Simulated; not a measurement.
Reactions of CH5InO2 (`[CH3][In]([OH])[OH]`).

Isolated molecules relaxed with PBE0-D4/def2-TZVP; ΔE leaves out vibrations. CBS: MP2 limit from def2 TZ/QZ plus the TZ coupled-cluster correction, frozen cores. This one scheme is used for every species. Functionals use def2-TZVPP. def2 core potentials past Kr. For Br, Ga, In, Sn outer-core shells are correlated without core-valence functions, which leaves a few kJ/mol of doubt a bond. Scalar relativity is left out up to krypton. One conformer a species, not always the lowest.

| reaction | CCSD(T)/CBS(def2) (kJ/mol) |
| --- | --- |
| `[CH3][In]([OH])[OH]` + H₂S → `[OH][In]([OH])[SH]` + CH₄ | ? |
| `[CH3][In]([OH])[OH]` + `[SH][Sn]([Cl])([Cl])[Cl]` → `[OH][In]([OH])[SH]` + `[CH3][Sn]([Cl])([Cl])[Cl]` | -42 |
| `[CH3][In]([OH])[OH]` + CH₄ → `[CH3][In]([CH3])[OH]` + H₂O | 56 |
| `[CH3][In]([OH])[OH]` + `N[Si@H](Cl)[Si@@H](N)F` → `[OH][In]([OH])[Cl]` + `C[Si@H](N)[Si@@H](N)F` | 0 |
| `[CH3][In]([OH])[OH]` + HBr → `[OH][In]([OH])[Br]` + CH₄ | -142 |
| `[CH3][In]([OH])[OH]` + H–F → `[OH][In]([OH])[F]` + CH₄ | ? |
| `[CH3][In]([OH])[OH]` + `OC(O)Br` → `[CH3][In]([OH])[Br]` + `OC(O)O` | -129 |
| `[CH3][In]([OH])[OH]` + HCl → `[CH3][In]([OH])[Cl]` + H₂O | -88 |
| `[CH3][In]([OH])[OH]` + `C=C(F)F` → `[OH][In]([OH])[F]` + `C=C(C)F` | -98 |
| `[CH3][In]([OH])[OH]` + `[OH][Ga]([OH])[OH]` → `[OH][InH][OH]` + `C[O][Ga]([OH])[OH]` | ? |

**Question.** Fill in the missing values. (Estimate.)

**Answer.** Computed: `[CH3][In]([OH])[OH]` + H₂S → `[OH][In]([OH])[SH]` + CH₄: -99.6 kJ/mol; `[CH3][In]([OH])[OH]` + H–F → `[OH][In]([OH])[F]` + CH₄: -56.5 kJ/mol; `[CH3][In]([OH])[OH]` + `[OH][Ga]([OH])[OH]` → `[OH][InH][OH]` + `C[O][Ga]([OH])[OH]`: +96.3 kJ/mol.

Largest T1 diagnostic: 0.017, for `[OH][In]([OH])[F]`.

Wall times of runs on species here (2 to 15 atoms): PBE0-D4/def2-TZVPP single point (25 runs), 0.15 to 4.5 s each on 2 to 4 threads, plus one NVIDIA H100 GPU for 2 of the runs; PBE0-D4/def2-TZVP vibrational analysis (20 runs), 0.8 s to 2.9 min each on 2 to 4 threads, plus one NVIDIA H100 GPU for one of the runs. They ran on various AMD EPYC, Arm Neoverse and Intel Xeon processors (where recorded). Some hosts and some GPUs were shared, so the times are rough. The program was a development build.
